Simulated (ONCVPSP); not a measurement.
**Logarithmic derivatives: neptunium, ONCV**

Np, optimised norm-conserving Vanderbilt (ONCV), made with ONCVPSP 4.0.1 (PW91, scalar-relativistic). Core [Xe] 4f14 5d10, reference 5f3.5 6s2 6p6 6d1.5 7s2. Waves: 6s+7s: rc 1.95 bohr, ncon 3, nbas 7, qcut 5 1/bohr, 2 projectors; 6p: rc 2.50 bohr, ncon 5, nbas 10, qcut 6 1/bohr, 2 projectors, debl 1 Ha; 6d: rc 3.10 bohr, ncon 4, nbas 9, qcut 6 1/bohr, 2 projectors, debl 2.1 Ha; 5f: rc 1.80 bohr, ncon 4, nbas 9, qcut 9.6 1/bohr, 2 projectors, debl 3.2 Ha. Local part: polynomial inside 1.70 bohr (lpopt 5, dvloc0 -1 Ha). Core correction: none.

The phase is arctan(r·R′/R) of the radial function R(r), unwrapped; energies in Ha, scanned from -3 to 5 Ha. A pole is an energy at which the radial function vanishes at the test radius. The pseudo phase is shifted by a multiple of π to meet the all-electron one at the reference energy, and phase errors are pseudo minus all-electron; the curves can meet again beyond the range given. Levels narrower than the energy grid can be missing from the lists of poles.

```csv
channel,radius (bohr),reference energy (Ha),"poles, all-electron","poles, pseudo",unbroken range about the reference energy with phases within 0.05 rad,phase error 1 Ha above the reference energy (rad)
s,1.97,-0.17,-1.20,"-1.20, 1.25",below 1.1,-0.005
p,2.54,-0.92,"-0.59, 3.75","-0.59, 3.47, 4.82",below 3.8,+0.000
d,3.15,-0.10,"0.30, 2.98","0.30, 2.96",below 3.9,-0.002
f,1.83,-0.22,0.35,0.35,the whole range,+0.000
```

Note: no bound ghost flagged; GHOST(+) flagged for s at 33.8 eV, p at 112.7 eV.

Phases in the f channel:

```
E (Ha)  all-electron  pseudo
 -2.98         1.275   1.275
 -2.76         1.258   1.258
 -2.54         1.238   1.238
 -2.32         1.213   1.214
 -2.10         1.183   1.183
 -1.88         1.143   1.144
 -1.66         1.090   1.090
 -1.44         1.013   1.013
 -1.22         0.892   0.892
 -1.00         0.678   0.678
 -0.78         0.254   0.255
 -0.56        -0.443  -0.443
 -0.34        -1.004  -1.004
 -0.12        -1.296  -1.296
  0.10        -1.456  -1.456
  0.32        -1.560  -1.560
  0.54        -1.637  -1.637
  0.76        -1.702  -1.702
  0.98        -1.762  -1.762
  1.20        -1.825  -1.824
  1.42        -1.895  -1.894
  1.64        -1.980  -1.979
  1.86        -2.092  -2.091
  2.08        -2.252  -2.251
  2.30        -2.492  -2.492
  2.52        -2.853  -2.852
  2.74        -3.304  -3.304
  2.96        -3.706  -3.706
  3.18        -3.984  -3.984
  3.40        -4.164  -4.164
  3.62        -4.284  -4.284
  3.84        -4.369  -4.368
  4.06        -4.431  -4.430
  4.28        -4.479  -4.478
  4.50        -4.517  -4.516
  4.72        -4.549  -4.548
  4.94        -4.575  -4.574
```

The phases are scanned on a grid, which can step over a narrow ghost, so a range of agreement may be shorter than given.

Timing: the ONCVPSP run behind this took 6.8 s (wall time) on one thread (processor not recorded).
